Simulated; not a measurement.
Reactions of CH$_{3}$ClOSW (`[CH3][W](=[O])(=[S])[Cl]`).

Computed with an electronic-structure code on PBE0-D4/def2-TZVP structures; ΔE is electronic, products minus reactants. CCSD(T)/CBS is the MP2 limit (def2-TZVPP, def2-QZVPP) plus CCSD(T) − MP2 in def2-TZVPP, frozen cores. This one scheme is used for every species. DFT in def2-TZVPP. Elements past krypton have def2 core potentials. For W outer-core shells are correlated without core-valence functions, which leaves a few kJ/mol of doubt a bond. Each species was taken in one conformer, which may not be the lowest.

| reaction | MP2/CBS(def2) (kJ/mol) | ωB97X-V (kJ/mol) | ωB97M-V (kJ/mol) |
| --- | --- | --- | --- |
| `[CH3][W](=[O])(=[S])[Cl]` + NH₃ → `[CH3][W]([NH2])(=[O])=[S]` + HCl | 60 | 39 | 40 |
| `[CH3][W](=[O])(=[S])[Cl]` + NH₃ → `[NH2][W](=[O])(=[S])[Cl]` + CH₄ | -93 | -97 | -94 |
| `[CH3][W](=[O])(=[S])[Cl]` + H–F → `[CH3][W](=[O])([F])=[S]` + HCl | 32 | -9 | -4 |
| `[CH3][W](=[O])(=[S])[Cl]` + H₂O → `[O]=[W]([OH])(=[S])[Cl]` + CH₄ | -102 | -117 | -113 |
| `[CH3][W](=[O])(=[S])[Cl]` + H₂O → `[CH3][W](=[O])([OH])=[S]` + HCl | 45 | 14 | 17 |
| `[CH3][W](=[O])(=[S])[Cl]` + H–F → `[O]=[W]([F])(=[S])[Cl]` + CH₄ | -111 | -135 | -129 |
| `[CH3][W](=[O])(=[S])[Cl]` + HCl → `[O]=[W](=[S])([Cl])[Cl]` + CH₄ | -146 | -129 | -128 |

(1) Give the CCSD(T)/CBS values in the same order. (Best estimate.)

Largest T1 diagnostic: 0.023, for `[CH3][W](=[O])([F])=[S]`.

## Answers

(1) The program gave: 44, -91, 11, -103, 27, -114, -129 kJ/mol.

Wall times of runs on species here (2 to 10 atoms): CCSD(T)/def2-QZVPP single point (5 runs), 0.75 to 10 s each on 2 threads; CCSD(T)/def2-TZVPP single point (13 runs), 0.25 s to 5.1 min each on 2 to 4 threads, plus one NVIDIA H100 GPU for one of the runs. They ran on various AMD EPYC, Arm Neoverse and Intel Xeon processors (where recorded). Some hosts and some GPUs were shared, and the program was a development build.
